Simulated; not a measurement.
The ruthenium ion Ru+, 43 electrons, occupied as [Kr] 4d7 (the NIST ground configuration). Calculated with a radial shooting solver on a logarithmic mesh with Libxc functionals: Dirac Kohn-Sham, PBE, spin-unpolarised, spherical densities, finite nucleus; open shells fill j = l - 1/2 first; Fermi nuclear charge, rms radius 4.4809 fm.

Radial electron density D(r) = 4 pi r^2 rho(r):

```
   r/bohr * D(r) (the largest magnitude, 69.6, reaches the edge; | marks zero)
 0.003882 |       *
 0.005095 |           *
 0.006688 |                *
 0.008778 |                       *
  0.01143 |                              *
    0.015 |                                      *
  0.01969 |                                           *
  0.02585 |                                           *
  0.03393 |                                        *
  0.04453 |                                     *
  0.05845 |                                       *
  0.07673 |                                                *
   0.1007 |                                                      *
   0.1322 |                                                 *
   0.1735 |                                     *
   0.2278 |                                   *
   0.2989 |                                          *
   0.3924 |                                     *
    0.515 |                    *
    0.676 |          *
   0.8803 |          *
    1.155 |         *
    1.517 |     *
    1.991 |  *
    2.613 |*
     3.43 *
    4.502 *
    5.909 *
```

D(r) has 4 maxima, at r = 0.0235, 0.104, 0.319, 0.961 bohr, and minima at 0.0471, 0.205, 0.750 bohr, inside which lie 2.05, 11.10, 29.13 electrons.

Cost: the run behind this needed 0.11 s of wall time on one thread (processor not recorded).
